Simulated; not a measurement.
Results of a calculation; reference values are marked as such.
Excited configurations of Rf: one electron is placed in a higher orbital outside [Rn] 5f14 6d1 7s2. The ground configuration is [Rn] 5f14 6d2 7s2. Level of theory: Dirac Kohn-Sham, PBEsol, spin-unpolarised, spherical densities, point nucleus; open shells are shared between the two j in proportion to 2j + 1 (a radial shooting solver on a logarithmic mesh with Libxc functionals). Excitation = E - E(ground); binding = E(ion) - E, where the ion is the core of charge +1; n* = 1/sqrt(2 binding) in atomic units, and the quantum defect is n - n*. Eigenvalue and <r> are those of j = l + 1/2.

outer orbital  excitation (eV)  binding (eV)     n*  quantum defect  eigenvalue (eV)  <r> (bohr)
6f                       4.755         0.911  3.864           2.136           -0.424       17.16
7p                       1.371         4.295  1.780           5.220           -1.734       5.210
7d                       4.169         1.497  3.015           3.985           -0.702       11.34
7f                       5.032         0.634  4.634           2.366           -0.360       28.95

The Delta-SCF ionisation energy is 5.666 eV (NIST Atomic Spectra Database: 6.02 eV, theoretical). Self-interaction in the functional shifts the binding energies and quantum defects, so they are the method's values and not measured ones. Spin polarisation and multiplet splitting are left out, so open shells lie too high by an amount that depends on their filling. Sharing an open shell by 2j + 1 raises it above the true ground level by a part of the spin-orbit splitting, which enters the differences from NIST.

Beside tabulated values, note that spin-unpolarised runs miss the spin-polarisation part of the exchange energy of open shells.

Timing: 6 timed runs behind this needed 0.23 to 0.31 s of wall time each (median 0.26 s), on one thread (processor not recorded).
